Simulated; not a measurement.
CNS, SMILES `[C-]#[N+][S+]` (excited singlet) (charge 1, multiplicity 1). This singlet is an excited state, 0.91 eV above the relaxed triplet at the level frozen-core CCSD(T) with HF/cc-pVQZ and the correlation energy extrapolated as X^-3 from cc-pVTZ and cc-pVQZ.

Cartesian coordinates (Å):
```xyz
3

C     -1.3346    -0.0020     0.0000
N     -0.0991     0.0026     0.0000
S      1.4337    -0.0006     0.0000
```
Charge +1, spin multiplicity 1.

Frozen-core energies in cc-pVDZ from the program at a geometry from B3LYP-D3(BJ)/def2-TZVP; the HF reference has <S^2> = 0.00 (restricted, and unstable towards unrestricted orbitals) and the T1 diagnostic is 0.025.

```json
[
 {"level": "HF", "energy (Ha)": "-489.37150", "difference from CCSDT(Q) (mHa)": "426.39"},
 {"level": "MP2", "energy (Ha)": "-489.73745", "difference from CCSDT(Q) (mHa)": "60.44"},
 {"level": "CCSD", "energy (Ha)": "-489.76919", "difference from CCSDT(Q) (mHa)": "28.70"},
 {"level": "CCSD(T)", "energy (Ha)": "-489.78948", "difference from CCSDT(Q) (mHa)": "8.41"},
 {"level": "CCSDT", "energy (Ha)": "-489.79305", "difference from CCSDT(Q) (mHa)": "4.83"},
 {"level": "CCSDT(Q)", "energy (Ha)": "-489.79789", "difference from CCSDT(Q) (mHa)": "0.00"}
]
```
